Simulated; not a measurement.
Trial structure: ZnI2 (intended: SMILES [I][Zn][I]), positions of Zn1 and I3 exchanged.

```xyz
3

Zn     0.1955    -1.9068     1.5201
I     -0.2054     1.9067    -1.5197
I      0.0099     0.0001    -0.0004
```
Charge 0, spin multiplicity 1.

The numbers are results of PBE0/def2-TZVP with def2 ECPs, restricted, not measurements.

After 7 energy evaluations the energy has fallen by 23.3 kcal/mol and it keeps the bonding that the shown geometry already has, which is not the intended one. The end point (C∞v): minimum.

Final geometry:
```xyz
3

Zn     0.2264    -2.1428     1.7080
I     -0.2265     2.1564    -1.7189
I      0.0001    -0.0135     0.0108
```

Another start of this set ends 58.1 kcal/mol lower at this level (the intended structure, SMILES [I][Zn][I]; D∞h). Bonds are judged by distance (1.2 times the sum of covalent radii, 1.32 for bridging hydrogen, 1.5 where pieces are held stiffly; atoms across a flat four-ring of two O, N, S or halogen bridges, and doubly bridged s-block atoms, are not joined).
